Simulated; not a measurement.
Values are calculated unless marked as measured or tabulated.
Kinetic energies: the exact non-interacting value of the Kohn-Sham orbitals and orbital-free approximations, in hartree. Species: Sb3+ [Kr] 4d10 5s2; Ac+ [Rn] 7s2. Code: a radial shooting solver on a logarithmic mesh with Libxc functionals. Model: non-relativistic Kohn-Sham, exchange-only PBE, spin-polarised, spherical densities, point nucleus. Every spin shell is full or empty, so the densities are truly spherical. Functionals are evaluated on that one density, not self-consistently.

exact: Sb3+ 6310.98; Ac+ 23720.4
Thomas-Fermi: Sb3+ 5978.9; Ac+ 22666
von Weizsacker: Sb3+ 2607.0; Ac+ 8101.1
TF + vW: Sb3+ 8585.9; Ac+ 30767
TF + vW/9: Sb3+ 6268.6; Ac+ 23566
TF + vW/5: Sb3+ 6500.3; Ac+ 24286
APBEK: Sb3+ 6318.8; Ac+ 23735
revAPBEK: Sb3+ 6330.0; Ac+ 23765
Perdew 92: Sb3+ 6269.2; Ac+ 23568
Thakkar: Sb3+ 6274.8; Ac+ 23532
LKT: Sb3+ 7513.8; Ac+ 27349
PG1: Sb3+ 7255.7; Ac+ 26546
DePristo-Kress: Sb3+ 6305.1; Ac+ 23676
Ernzerhof: Sb3+ 6286.0; Ac+ 23613

Of two timed runs behind this, the shorter needed 0.3 s of wall time and the longer 0.46 s, on one thread (processor not recorded).
